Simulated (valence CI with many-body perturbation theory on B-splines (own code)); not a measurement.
Results of a calculation; reference values are marked as such.
**Hyperfine factors and g values of Rf88+**

Level of theory: configuration interaction combined with many-body perturbation theory (CI+MBPT): six valence electrons over a frozen Dirac-Fock core [Ne], a basis of 9 s, 9 p, 8 d, 6 f, 3 g, 1 h functions for each j, with the one-electron correlation potential Σ1, the two-electron term Σ2, the three-electron term Σ3, Breit, model QED; selected CI, second order for the rest, scaled by the run's own slope (own B-spline code, finite nucleus).

The last digits are not significant, and no measured levels were compared; by estimate large intervals hold to a few tenths of a per cent, small ones and those within an open d or f shell to about a per cent. Among the levels kept, up to 1400 cm⁻¹ of a level comes from second order outside the variational space, and about a tenth of that is noise between levels of different J, which matters for small intervals.

A/g_I is the dipole constant over the nuclear g factor μ/I (μ in nuclear magnetons, uniformly magnetised nucleus), B/Q the quadrupole constant per barn. Both hold the static response of the core; the bare values leave it out. Large factors of s and p1/2 electrons are usually good to 5 to 10 %; those of open d and f shells near neutrality can be off by tens of per cent, and small factors of p3/2, d and f electrons come from cancelling terms and can be off by a factor of two or in sign, in half-filled shells by more. B is blank for J = 1/2, where it vanishes, and for nearly pure S terms. Energies count from the lowest level. Levels with J = 0 are left out.

Levels are named by their leading jj configuration (3d3/2^4 stands for four electrons in 3d with j = 3/2), which in mixed levels can hold well under half, so a name can repeat and another be missing. Letters in brackets count levels of one name in rising energy.

```
                             Level  E (eV)      g  A/g_I (MHz)  A/g_I bare  B/Q (MHz/b)  B/Q bare
        (3s^2 3p1/2^2 3p3/2^2) J=2     0.0  1.308       704000      698000        42600     42100
    (3s^2 3p1/2^2 3p3/2 3d3/2) J=2   367.5  1.032       542000      547000        -7760     -7420
    (3s^2 3p1/2^2 3p3/2 3d3/2) J=3   381.1  1.047       540000      545000      1820000   1810000
    (3s^2 3p1/2^2 3p3/2 3d3/2) J=1   381.9  1.054       535000      540000      -734000   -731000
        (3s^2 3p1/2^2 3d3/2^2) J=2   751.2  0.759       382000      398000         3310      3530
    (3s^2 3p1/2^2 3p3/2 3d5/2) J=4   756.8  1.226       350000      353000      1810000   1800000
    (3s^2 3p1/2^2 3p3/2 3d5/2) J=2   771.5  1.196       189000      196000     -1030000  -1020000
    (3s^2 3p1/2^2 3p3/2 3d5/2) J=3   797.5  1.205       306000      310000      -185000   -180000
    (3s^2 3p1/2^2 3p3/2 3d5/2) J=1   816.4  1.061      -280000     -262000       230000    230000
    (3s^2 3p1/2^2 3d3/2 3d5/2) J=3  1150.0  1.056       210000      221000        70800     70600
    (3s^2 3p1/2^2 3d3/2 3d5/2) J=2  1166.7  1.145       161000      170000      -139000   -143000
    (3s^2 3p1/2^2 3d3/2 3d5/2) J=4  1171.8  1.029       231000      242000       527000    536000
    (3s^2 3p1/2^2 3d3/2 3d5/2) J=1  1176.5  1.481       -38500      -37200       100000    102000
        (3s^2 3p1/2^2 3d5/2^2) J=4  1561.3  1.169       142000      150000       218000    220000
        (3s^2 3p1/2^2 3d5/2^2) J=2  1577.2  1.180       141000      149000      -148000   -149000
          (3s^2 3p1/2 3p3/2^3) J=1  1949.5  1.476     -2890000    -2840000      -789000   -781000
          (3s^2 3p1/2 3p3/2^3) J=2  1962.1  1.132      4320000     4260000     -1620000  -1610000
          (3s 3p1/2^2 3p3/2^3) J=2  2271.6  1.414      8720000     8580000     -1410000  -1390000
(3s^2 3p1/2 3p3/2^2 3d3/2) J=1 [a]  2287.7  1.143     -3960000    -3880000      -447000   -444000
(3s^2 3p1/2 3p3/2^2 3d3/2) J=2 [a]  2299.9  1.035      1940000     1920000      -753000   -747000
(3s^2 3p1/2 3p3/2^2 3d3/2) J=3 [a]  2310.4  1.035      1970000     1960000        97400     99600
(3s^2 3p1/2 3p3/2^2 3d3/2) J=1 [b]  2313.0  1.077      1590000     1580000      -424000   -420000
    (3s^2 3p1/2 3p3/2^2 3d3/2) J=4  2319.0  1.021      2390000     2370000       293000    299000
(3s^2 3p1/2 3p3/2^2 3d3/2) J=2 [b]  2343.8  0.769      3900000     3860000       957000    956000
(3s^2 3p1/2 3p3/2^2 3d3/2) J=3 [b]  2367.2  1.139      -218000     -203000       140000    141000
(3s^2 3p1/2 3p3/2^2 3d3/2) J=2 [c]  2384.6  1.241      2000000     1980000      -255000   -257000
(3s^2 3p1/2 3p3/2^2 3d3/2) J=1 [c]  2395.5  1.226      -832000     -809000       950000    942000
(3s^2 3p1/2 3p3/2^2 3d3/2) J=1 [d]  2418.8  1.062     -3700000    -3620000      -754000   -744000
(3s 3p1/2^2 3p3/2^2 3d3/2) J=2 [a]  2616.9  1.365      7180000     7070000      -484000   -485000
(3s 3p1/2^2 3p3/2^2 3d3/2) J=1 [a]  2622.4  1.663      6120000     6020000      -337000   -333000
    (3s 3p1/2^2 3p3/2^2 3d3/2) J=3  2632.2  1.262      5720000     5640000        14300     11100
    (3s 3p1/2^2 3p3/2^2 3d3/2) J=4  2637.7  1.180      5060000     4990000       454000    457000
(3s 3p1/2^2 3p3/2^2 3d3/2) J=1 [b]  2657.2  1.044      3430000     3380000         4020      1660
    (3s^2 3p1/2 3p3/2 3d3/2^2) J=2  2661.4  0.843      1190000     1190000     -1000000   -993000
    (3s^2 3p1/2 3p3/2 3d3/2^2) J=1  2673.7  0.414      -659000     -619000       349000    348000
```

The run behind this took 7.5 min on one thread of Intel Xeon at 2.3 GHz. The host was shared with other jobs.
